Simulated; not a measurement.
A set of 12 reactions (redistribution), with CCSD(T)/CBS values in kJ/mol:

```
                                                                                               reaction     ΔE
                                `CC(C)[NH][GaH][F]` + `[Cl][InH2]` → `[F][GaH2]` + `CC(C)[NH][InH][Cl]`   29.0
              `N=C([SiH3])[TeH]` + `N[SiH2][AlH][S][SiH3]` → `N[SiH2][AlH][TeH]` + `N=C([SiH3])S[SiH3]`   15.4
`C[SiH2][SnH2][CH3]` + `[O]=[Mo]([OH])(=[S])[Cl]` → `[CH3][SnH2][SiH2]Cl` + `[CH3][Mo](=[O])([OH])=[S]`   33.1
        `C[N](C)[Ti]([F])([N](C)C)[N](C)C` + `N[Si]N` → `C[N](C)[Ti]([NH2])([F])[N](C)C` + `CN(C)[Si]N`   15.7
                                    `C=CS[Si](F)(F)F` + `C[SiH2]BCl` → `F[Si](F)(F)BCl` + `C=CS[SiH2]C`    0.2
                                      `[CH3][GeH2][TeH]` + `NCB(O)O` → `NC[TeH]` + `[CH3][GeH2][B](O)O`  137.6
                    `O[Si](O)(F)CF` + `F[SiH2][AlH][GeH3]` → `O[Si](O)(F)[SiH2]F` + `F[CH2][AlH][GeH3]`   22.6
                                          `COB(C)Br` + `CS[SiH2][GeH3]` → `CSB(C)Br` + `CO[SiH2][GeH3]`   28.8
                      `[CH3][SnH2][CH2][SiH3]` + `BN[SiH2]Cl` → `[BH2][SnH2][CH3]` + `[SiH3]CN[SiH2]Cl`  235.4
                                                              `CB(N)O` + `NBNC=O` → `NB(O)C=O` + `CNBN`  108.8
                        `[OH][AlH][CH2]S` + `O[SiH2][SiH2][SeH]` → `[OH][AlH][SiH2]O` + `SC[SiH2][SeH]`   18.4
                                                  `BSC` + `C=[C]([AlH2])BO` → `B[C](=C)[AlH2]` + `CSBO`   30.8
```

Program: an electronic-structure code. Geometries: PBE0-D4/def2-TZVP. ΔE: electronic, gas phase. CCSD(T)/CBS adds triple-zeta CCSD(T) − MP2 to the extrapolated MP2 energy (def2 sets, frozen cores). This one scheme is used for every species. DFT in def2-TZVPP. B3LYP here is the variant with VWN-RPA as its local correlation; programs differ in this. Elements past krypton have def2 core potentials. For Br, Ga, Ge, In, Mo, Se, Sn, Te, Ti outer-core shells are correlated without core-valence functions, which leaves a few kJ/mol of doubt a bond. Scalar relativity is left out up to krypton. One conformer a species, not always the lowest. Close contacts that the SMILES don't draw, and that count in the energies: H···Al 2.00 Å in `N[SiH2][AlH][S][SiH3]`.

Problem. Give the mean, mean absolute and largest difference (level minus CCSD(T)/CBS, kJ/mol) for: PBE-D4, PBE0-D4, B3LYP-D4, ωB97M-V, B2PLYP, r2SCAN, B3LYP, SCS-MP2/def2-TZVPP, CCSD/def2-TZVPP, CCSD(T)/def2-TZVPP, HF/def2-QZVPP, MP2/def2-QZVPP, SCS-MP2/def2-QZVPP, HF/CBS(def2). (Best estimate.)

Solution. The program gave:
```
             level  mean  mean absolute  largest
            PBE-D4   0.3            4.9    -11.1
           PBE0-D4   1.4            4.1     -8.9
          B3LYP-D4  -0.5            3.6     -7.2
           ωB97M-V   0.9            3.1      6.9
            B2PLYP   0.1            3.8     11.2
            r2SCAN   2.9            4.3     15.1
             B3LYP  -2.0            5.0    -13.6
SCS-MP2/def2-TZVPP   0.5            2.9     15.1
   CCSD/def2-TZVPP  -0.7            2.8      6.1
CCSD(T)/def2-TZVPP   0.3            1.3      3.8
     HF/def2-QZVPP  -3.3            9.9    -24.7
    MP2/def2-QZVPP   3.0            4.9     21.5
SCS-MP2/def2-QZVPP   0.3            2.8     14.6
      HF/CBS(def2)  -3.3            9.8    -24.6
```

The largest T1 diagnostic in the set is 0.025, for `[CH3][Mo](=[O])([OH])=[S]` (customary mark 0.02).

CCSD(T)/CBS is a level of theory with its own doubt, and the functionals carry their triple-zeta basis error, so these figures describe this set and don't rank the functionals.

Wall-clock times of runs on species here (4 to 29 atoms): PBE-D4/def2-TZVPP single point (48 runs), 0.7 to 8.5 s each on 2 to 11 threads, plus one NVIDIA H100 GPU for 7 of the runs; B3LYP-D4/def2-TZVPP single point (48 runs), 1.1 to 15 s each on 2 to 11 threads, plus one NVIDIA H100 GPU for 7 of the runs; B97M-V/def2-TZVPP single point (31 runs), 2.2 to 20 s each on 2 to 11 threads, plus one NVIDIA H100 GPU for 2 of the runs; wB97M-V/def2-TZVPP single point (48 runs), 2.9 to 24 s each on 2 to 11 threads, plus one NVIDIA H100 GPU for 7 of the runs; PBE0-D4/def2-TZVP relaxation (48 runs), 4 s to 2.1 min each on 2 to 11 threads, plus one NVIDIA H100 GPU for 7 of the runs; PBE0-D4/def2-TZVP vibrational analysis (29 runs), 5.5 s to 5.1 min each on 2 to 4 threads. They ran on various AMD EPYC, Arm Neoverse and Intel Xeon processors (where recorded). Some hosts and some GPUs were shared, so the times are rough. The program was a development build.
